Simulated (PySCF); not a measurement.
# Finite-field polarisability of C⁺ (carbon, charge +1)

[He] 2s2 2p1, 2P determinant. Computed with PySCF 2.14 in aug-cc-pwCVDZ (5s4p2d, 27 functions), with the non-relativistic Hamiltonian (point nucleus). Frozen: 1s2. Energy changes in a uniform field (μhartree):

| axis | F (au) | HF | MP2 | CCSD | CCSD(T) |
| --- | --- | --- | --- | --- | --- |
| x | 0.0056 | -100.763 | -90.899 | -88.732 | -88.888 |
| x | 0.0112 | -403.031 | -363.747 | -354.980 | -355.599 |
| y | 0.0057 | -101.021 | -95.865 | -91.827 | -91.869 |
| y | 0.0114 | -404.128 | -383.540 | -367.411 | -367.580 |

By symmetry the remaining axis equals x.

Q: Derive α along x at CCSD(T) from the two fields.

A: With ΔE = −αF²/2 − γF⁴/24, α = −(16 ΔE(F) − ΔE(2F))/(6F²) = 5.669 bohr³.

Q: And the mean polarisability at each level?

A: The components xx, yy, zz at CCSD(T) are 5.669, 5.655, 5.669, the third axis being equal by symmetry to one of the two computed. Means: HF 6.357, MP2 5.831, CCSD 5.656, CCSD(T) 5.664 bohr³.

A double-zeta set is small for polarisabilities.
